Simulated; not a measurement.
Rb XXXI, 7 electrons, occupied as 1s1 2s2 2p3 3p1 (not the ground configuration).

Method: Dirac Kohn-Sham, RPBE, spin-unpolarised, spherical densities, point nucleus; open shells fill j = l - 1/2 first; computed with a radial shooting solver on a logarithmic mesh with Libxc functionals.

Energy parts (hartree):
part                       energy
total                 -1528.01711
kinetic                1586.57751
electron-nucleus      -3230.24639
Hartree                 148.72098
exchange-correlation    -33.06921

Orbitals (lengths in bohr, moments of r in powers of bohr; r(max) is where P^2 peaks; r(90%) holds 90 % of the orbital's charge):
orbital  occ.  eigenvalue (hartree)  r(90%)       <r^4>   r(max)
1s1/2       1             -642.1812  0.0712  0.00001166  0.02609
2s1/2       2             -140.8018   0.255    0.001761   0.1431
2p1/2       2             -136.9244   0.227    0.001095   0.1102
2p3/2       1             -134.1821   0.231    0.001188   0.1134
3s1/2       0             -58.02506   0.571     0.04530   0.3765
3p1/2       1             -56.59884   0.550     0.03838   0.3520
3p3/2       0             -55.87695   0.557     0.04042   0.3575
3d3/2       0             -53.84560   0.492     0.02394   0.2756
3d5/2       0             -53.65148   0.494     0.02437   0.2772

The highest occupied level is 3p1/2 at -1540.1 eV. The configuration is held as typed, so some empty levels lie below it. The density falls to 0.001 e/bohr^3 at r = 0.92 bohr. Summed over all electrons, <r^2> = 0.2992 bohr^2, which gives a Langevin (diamagnetic) susceptibility term of -0.237 x 10^-6 cm^3/mol.

Time and hardware: the run behind this took 0.04 s of wall time on one thread (processor not recorded).
